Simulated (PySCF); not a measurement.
HfO2 (SMILES [O]=[Hf]=[O]), singlet, geometry from GFN2-xTB (such geometries of metal compounds can be far from the true shape) (core potentials on Hf); M062X/def2-SVP, TDA (PySCF).

This input is right and runs as meant.

Input for PySCF:
```python
from pyscf import gto, scf, dft, tdscf

mol = gto.Mole()
mol.atom = '''
    Hf    0.111724   -0.089522    0.109087
    O     0.619185    0.660970   -1.428130
    O    -1.624701    0.144727    0.446346
'''
mol.basis = 'def2-svp'
mol.ecp = {'Hf': 'def2-svp'}
mol.charge = 0
mol.spin = 0
mol.verbose = 3
mol.build()

mf = dft.RKS(mol)
mf.xc = 'm062x'
mf.kernel()
td = mf.TDA()
td.nstates = 5
td.kernel()
td.analyze(verbose=3)
```

It converges to -198.18527 Eh.

Edit:
```diff
 td.nstates = 5
+td.analyze()
 td.kernel()
```

**Question.** What does the program do after this edit?

**Answer.** td.analyze() was called ahead of td.kernel(). The run stops with an error: `TypeError: unsupported operand type(s) for *: 'NoneType' and 'float'`.

Edit:
```diff
 mf.kernel()
-td = mf.TDA()
+td = mf.TDDFT_TDA()
 td.nstates = 5
```

**Question.** What does the program do after this edit?

**Answer.** The class name is misspelt. The run stops with an error: `AttributeError: 'RKS' object has no attribute 'TDDFT_TDA'`.

Edit:
```diff
 mf.xc = 'm062x'
+mf.max_cycle = 2
 mf.kernel()
```

**Question.** What happens when this is run?

**Answer.** The response ran on an unconverged SCF. The run doesn't converge: `WARN: Ground state SCF is not converged`.
